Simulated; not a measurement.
V3+, 20 electrons, occupied as [Ne] 3p6 3d2 4f2 (not the ground configuration). Method: Dirac Kohn-Sham, RPBE, spin-unpolarised, spherical densities, finite nucleus; open shells fill j = l - 1/2 first; Fermi nuclear charge, rms radius 3.6002 fm; computed with a radial shooting solver on a logarithmic mesh with Libxc functionals.

Unscreened Slater integrals over Kohn-Sham orbitals (cm^-1). Large and small components are both included. Empty in this configuration: 3d5/2.

integral,value
"F0(4f5/2,4f5/2)",53492
"F2(4f5/2,4f5/2)",28713
"F4(4f5/2,4f5/2)",18881
"F0(4f5/2,3d3/2)",68058
"F2(4f5/2,3d3/2)",11393
"G1(4f5/2,3d3/2)",6077.7
"G3(4f5/2,3d3/2)",3500.9
"F0(4f5/2,3p3/2)",68216
"F2(4f5/2,3p3/2)",10397
"G2(4f5/2,3p3/2)",3235.5
"G4(4f5/2,3p3/2)",2101.1
"F0(4f5/2,3p1/2)",68223
"G2(4f5/2,3p1/2)",3169.4
"F0(4f5/2,3d5/2)",68055
"F2(4f5/2,3d5/2)",11423
"F4(4f5/2,3d5/2)",4519.0
"G1(4f5/2,3d5/2)",6102.9
"G3(4f5/2,3d5/2)",3515.6
"G5(4f5/2,3d5/2)",2411.7
"F0(3d3/2,3d3/2)",199280
"F2(3d3/2,3d3/2)",97355
"F0(3d3/2,3p3/2)",203670
"F2(3d3/2,3p3/2)",99968
"G1(3d3/2,3p3/2)",122220
"G3(3d3/2,3p3/2)",75955
"F0(3d3/2,3p1/2)",204350
"G1(3d3/2,3p1/2)",122900
"F0(3d3/2,3d5/2)",199100
"F2(3d3/2,3d5/2)",97288
"G2(3d3/2,3d5/2)",97224
"G4(3d3/2,3d5/2)",61622
"F0(3p3/2,3p3/2)",209900
"F2(3p3/2,3p3/2)",106460
"F0(3p3/2,3p1/2)",210600
"G2(3p3/2,3p1/2)",106740
"F0(3p3/2,3d5/2)",203490
"F2(3p3/2,3d5/2)",99913
"G1(3p3/2,3d5/2)",122210
"G3(3p3/2,3d5/2)",75948
"F0(3p1/2,3p1/2)",211320
"F0(3p1/2,3d5/2)",204170
"G3(3p1/2,3d5/2)",76243
"F0(3d5/2,3d5/2)",198920
"F2(3d5/2,3d5/2)",97222
"F4(3d5/2,3d5/2)",61622

Run time: the run behind this took 0.11 s of wall time on one thread (processor not recorded).
